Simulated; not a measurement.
`C[SiH2][O][ZnH]` and `[SiH3][O][ZnH]` differ in one atom or group.

PBE0-D4/def2-TZVP geometries, multiplicity 1. Each molecule was computed in one conformer, which needn't be the lowest.

Scalar relativity is left out up to krypton.

| property | `C[SiH2][O][ZnH]` |
| --- | --- |
| size of the dipole moment (ωB97M-V/def2-TZVPP) / D | 1.22 |
| HOMO energy (B3LYP/def2-TZVPP) / eV | -7.79 |
| HOMO–LUMO gap (PBE/def2-TZVPP) / eV | 5.38 |
| ideal-gas entropy at 298 K and 1 bar (rigid rotor, harmonic PBE0-D4/def2-TZVP) / J/(mol·K) | 362 |
| LUMO energy (PBE/def2-TZVPP) / eV | -1.21 |
| HOMO–LUMO gap (PBE0/def2-TZVPP) / eV | 7.57 |

Problem. What does the change do to each property? (An estimate is asked.)

Solution. Computed: 
```json
{"property": "size of the dipole moment (ωB97M-V/def2-TZVPP) / D", "`[SiH3][O][ZnH]`": "1.75", "shift": "0.53"}
{"property": "HOMO energy (B3LYP/def2-TZVPP) / eV", "`[SiH3][O][ZnH]`": "-8.00", "shift": "-0.21"}
{"property": "HOMO–LUMO gap (PBE/def2-TZVPP) / eV", "`[SiH3][O][ZnH]`": "5.43", "shift": "0.05"}
{"property": "ideal-gas entropy at 298 K and 1 bar (rigid rotor, harmonic PBE0-D4/def2-TZVP) / J/(mol·K)", "`[SiH3][O][ZnH]`": "331", "shift": "-31"}
{"property": "LUMO energy (PBE/def2-TZVPP) / eV", "`[SiH3][O][ZnH]`": "-1.38", "shift": "-0.17"}
{"property": "HOMO–LUMO gap (PBE0/def2-TZVPP) / eV", "`[SiH3][O][ZnH]`": "7.68", "shift": "0.11"}
```

With PBE0 the HOMO falls by 0.23 eV and the LUMO falls by 0.12 eV, so the gap widens by about 0.11 eV. PBE moves the HOMO by -0.22 eV and ωB97M-V by -0.24 eV. The zero-point energy changes by -76.2 kJ/mol with -9 modes. Dipoles are sizes alone; their direction can turn. Modes under 60 cm⁻¹, often nearly free rotors, make the harmonic entropy too high.

B3LYP here is the variant with VWN-RPA as its local correlation; programs differ in this.

Wall times of runs on species here (7 to 10 atoms): PBE0-D4/def2-TZVPP single point (2 runs), 1.2 to 4.6 s each on 2 to 4 threads; B97M-V/def2-TZVPP single point (2 runs), 2.9 to 12 s each on 2 to 4 threads; PBE0-D4/def2-TZVP relaxation (2 runs), 20 to 55 s each on 2 to 4 threads, plus one NVIDIA H100 GPU for one of the runs; PBE0-D4/def2-TZVP vibrational analysis (2 runs), 38 s to 2.3 min each on 2 to 4 threads, plus one NVIDIA H100 GPU for one of the runs. The processor was AMD EPYC 7R13 (where recorded). Some hosts and some GPUs were shared, and the program was a development build.
